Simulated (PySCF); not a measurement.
Isomers of C2H10N2Si.

All values: PBE0/pcSseg-1 (PySCF) at GFN2-xTB geometries, gas phase, one conformer each.

Problem. Rank by dipole moment, lowest first.
A. `[CH3:1][CH2:2][NH:3][SiH2:4][NH2:5]` with C1–C2–N3–Si4 -82°, C2–N3–Si4–N5 -179°, N3–Si4–N5–H -177° and 50°
B. `[CH3:1][N:2]([CH3:3])[SiH2:4][NH2:5]` with C1–N2–Si4–N5 167°, N2–Si4–N5–H 176° and -51°
C. `[CH3:1][Si:2]([CH3:3])([NH2:4])[NH2:5]` with C1–Si2–N4–H -72° and 64°, C1–Si2–N5–H -173° and 52°
D. `[CH3:1][SiH:2]([CH3:3])[NH:4][NH2:5]` with C1–Si2–N4–N5 176°, Si2–N4–N5–H -67° and 49°

Solution. C (0.18 D), A (0.56 D), B (0.72 D), D (0.92 D).

Problem. Rank by the highest IAO charge on any atom, lowest value first.
A. `[CH3:1][CH2:2][NH:3][SiH2:4][NH2:5]` with C1–C2–N3–Si4 -82°, C2–N3–Si4–N5 -179°, N3–Si4–N5–H -177° and 50°
B. `[CH3:1][SiH:2]([CH3:3])[NH:4][NH2:5]` with C1–Si2–N4–N5 176°, Si2–N4–N5–H -67° and 49°
C. `[CH3:1][Si:2]([CH3:3])([NH2:4])[NH2:5]` with C1–Si2–N4–H -72° and 64°, C1–Si2–N5–H -173° and 52°

Solution. A (+1.013 e), B (+1.039 e), C (+1.278 e).

All values together:

```json
{"SMILES": "C[SiH](C)NN", "μ (D)": "0.92", "HOMO (eV)": "-6.64", "LUMO (eV)": "1.19", "lowest IAO charge (e)": "-0.734 (C)", "highest IAO charge (e)": "+1.039 (Si)", "lowest Hirshfeld charge (e)": "-0.221 (C)", "highest Hirshfeld charge (e)": "+0.392 (Si)"}
{"SMILES": "C[Si](C)(N)N", "μ (D)": "0.18", "HOMO (eV)": "-6.97", "LUMO (eV)": "1.15", "lowest IAO charge (e)": "-0.850 (N)", "highest IAO charge (e)": "+1.278 (Si)", "lowest Hirshfeld charge (e)": "-0.326 (N)", "highest Hirshfeld charge (e)": "+0.452 (Si)"}
{"SMILES": "CCN[SiH2]N", "μ (D)": "0.56", "HOMO (eV)": "-6.63", "LUMO (eV)": "0.95", "lowest IAO charge (e)": "-0.844 (N)", "highest IAO charge (e)": "+1.013 (Si)", "lowest Hirshfeld charge (e)": "-0.322 (N)", "highest Hirshfeld charge (e)": "+0.384 (Si)"}
{"SMILES": "CN(C)[SiH2]N", "μ (D)": "0.72", "HOMO (eV)": "-6.21", "LUMO (eV)": "1.10", "lowest IAO charge (e)": "-0.845 (N)", "highest IAO charge (e)": "+1.008 (Si)", "lowest Hirshfeld charge (e)": "-0.313 (N)", "highest Hirshfeld charge (e)": "+0.386 (Si)"}
```

Conformers: `[CH3:1][SiH:2]([CH3:3])[NH:4][NH2:5]` with C1–Si2–N4–N5 176°, Si2–N4–N5–H -67° and 49°; `[CH3:1][Si:2]([CH3:3])([NH2:4])[NH2:5]` with C1–Si2–N4–H -72° and 64°, C1–Si2–N5–H -173° and 52°; `[CH3:1][CH2:2][NH:3][SiH2:4][NH2:5]` with C1–C2–N3–Si4 -82°, C2–N3–Si4–N5 -179°, N3–Si4–N5–H -177° and 50°; `[CH3:1][N:2]([CH3:3])[SiH2:4][NH2:5]` with C1–N2–Si4–N5 167°, N2–Si4–N5–H 176° and -51°.

Cost: 4 timed runs behind this (PBE0/pcSseg-1 NMR shielding; inputs of 15 atoms) needed 14 to 39 s of wall time each, on one thread of Arm Neoverse N1 (where recorded). Some hosts were shared with other jobs, which can slow a run.
